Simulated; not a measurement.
Reactions of C2H7BS (`CB(C)S`).

Isolated molecules relaxed with PBE0-D4/def2-TZVP; ΔE leaves out vibrations. CCSD(T)/CBS is the MP2 limit (def2-TZVPP, def2-QZVPP) plus CCSD(T) − MP2 in def2-TZVPP, frozen cores. This one scheme is used for every species, atoms too. Functionals use def2-TZVPP. Open shells (•) are unrestricted, without spin–orbit coupling. Spin–orbit coupling would lower the free atoms: a little for Cl. Bonds to Ge are less sure, by a few kJ/mol each and by 10 to 20 or more in all where they break to atoms, as the def2 sets lack core-valence functions. Scalar relativity is left out up to krypton. One conformer a species, not always the lowest. Close contacts that the SMILES don't draw, and that count in the energies: S···B 2.15 Å in `CBCS`.

```tsv
reaction	CCSD(T)/CBS(def2) (kJ/mol)
`CB(C)S` + `[OH]`• → `[CH2]B(C)S`• + H₂O	-97
`CB(C)S` + `[SiH3]`• → `[CH2]B(C)S`• + SiH₄	26
`CB(C)S` → `CBCS`	?
`CB(C)S` → `CCBS`	56
`CB(C)S` + `OC1=CC1` → `COC1=CC1` + `CBS`	?
`CB(C)S` + Cl• → `[CH2]B(C)S`• + HCl	-18
`CB(C)S` → `C[B]C`• + `[SH]`•	478
`CB(C)S` + NH₃ → `CB(C)N` + H₂S	-39
`CB(C)S` + `F[B]1[CH2][GeH2]1` → `C[CH]1[GeH2][B]1F` + `CBS`	45
`CB(C)S` + silanol → `CB(C)O[SiH3]` + H₂S	?
```

(1) Fill in the missing values. (Best estimate.)

Largest T1 diagnostic: 0.015, for `[CH2]B(C)S`•.

Answers

(1) The program gave: `CB(C)S` → `CBCS`: +131.7 kJ/mol; `CB(C)S` + `OC1=CC1` → `COC1=CC1` + `CBS`: +85.0 kJ/mol; `CB(C)S` + silanol → `CB(C)O[SiH3]` + H₂S: -46.5 kJ/mol.

Wall-clock times of runs on species here (2 to 14 atoms): PBE0-D4/def2-TZVPP single point (21 runs), 0.2 to 6.5 s each; PBE0-D4/def2-TZVP vibrational analysis (20 runs), 0.8 s to 5.7 min each. They ran on 2 to 4 threads of various AMD EPYC and Arm Neoverse processors (where recorded). Some hosts were shared, and the program was a development build.
